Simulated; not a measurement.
Polarisabilities and homonuclear dispersion coefficients (atomic units). Code: a radial shooting solver on a logarithmic mesh with Libxc functionals. Model: scalar-relativistic Kohn-Sham, LB94 model potential, spin-polarised, spherical densities, finite nucleus; open shells are filled with parallel spins first (spin-orbit coupling, left out, can overturn this in heavy ions); Fermi nuclear charge, rms radius of each element as measured or else 0.836 A^(1/3) + 0.57 fm. Response by self-consistent Sternheimer equations with the Hartree and adiabatic LDA kernel, the relativistic mass of each level held fixed and spin-orbit coupling left out. For heavy and open-shell atoms this level of theory can miss by tens of per cent. "Uncoupled" leaves out the induced potential. Quadrupole and octupole values are given only where no p, d or f shell is open.

| species | configuration | alpha1 (bohr^3) | alpha1, uncoupled | alpha2 (bohr^5) | alpha3 (bohr^7) | C6 | C8 | recommended alpha1 |
|---|---|---|---|---|---|---|---|---|
| Rf | [Rn] 5f14 6d2 7s2 | 70.01 | 133.6 | - | - | 832.4 | - | 112 +/- 10 |
| Yb3+ | [Xe] 4f13 | 4.470 | 8.746 | - | - | 22.48 | - | - |
| Ne+ | [He] 2s2 2p5 | 1.324 | 1.569 | - | - | 2.290 | - | - |
| Tc | [Kr] 4d5 5s2 | 61.00 | 118.8 | - | - | 639.7 | - | 79 +/- 10 |
| Li | [He] 2s1 | 149.9 | 173.1 | 1756 | 45720 | 1188 | 92490 | 164.113 +/- 0.0005 |
| Ge | [Ar] 3d10 4s2 4p2 | 38.02 | 53.15 | - | - | 308.5 | - | 40 +/- 1 |

Recommended values: Schwerdtfeger and Nagle, table of static dipole polarisabilities (2023 update), measured or computed.

Timing: 6 timed runs behind this needed 0.13 to 2.5 s of wall time each (median 0.98 s), on one thread (processor not recorded).
